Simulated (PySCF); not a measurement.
The PySCF input, for triplet imidazole with the C4–H9 bond stretched to 1.5 times its relaxed length:
```python
from pyscf import gto, scf, dft

mol = gto.M(
    atom='''
C    -0.826036   -0.825580   -0.061835
C    -0.911921    0.547286   -0.412688
N     0.257584    1.152670    0.039121
C     1.138789    0.011095    0.258581
N     0.354781   -1.129169    0.397140
H    -1.622847   -1.544928   -0.113094
H    -1.725997    1.108485   -0.825513
H     0.625005    1.950911   -0.464463
H     2.479046   -0.119218   -0.661952
''',
    basis='sto-3g',
    charge=0,
    spin=2,
    verbose=4,
)

mf = dft.UKS(mol)
mf.xc = 'pbe'
mf.kernel()
mo_i, mo_e, stable_i, stable_e = mf.stability(internal=True, external=False, return_status=True, nroots=6, tol=1e-6)
print('internally stable:', stable_i, ' externally stable:', stable_e)
if not stable_i:
    umf = mf.copy()
    umf.scf_summary = {}
    umf.kernel(umf.make_rdm1(mo_i, mf.mo_occ))
```

What does this run give for the HOMO energy, number of basis functions, total energy, dipole moment, Mulliken (on the basis functions themselves) charges in atom order?


| Item | Result |
|---|---|
| HOMO energy | -0.63 eV |
| number of basis functions | 29 |
| total energy | -222.8590 Eh |
| dipole moment | 3.29 D |
| Mulliken (on the basis functions themselves) charges in atom order | C1 -0.02, C2 -0.02, N3 -0.27, C4 0.11, N5 -0.23, H6 0.11, H7 0.10, H8 0.23, H9 -0.02 |

These values belong to the state on which the SCF converged, which isn't shown to be the lowest.
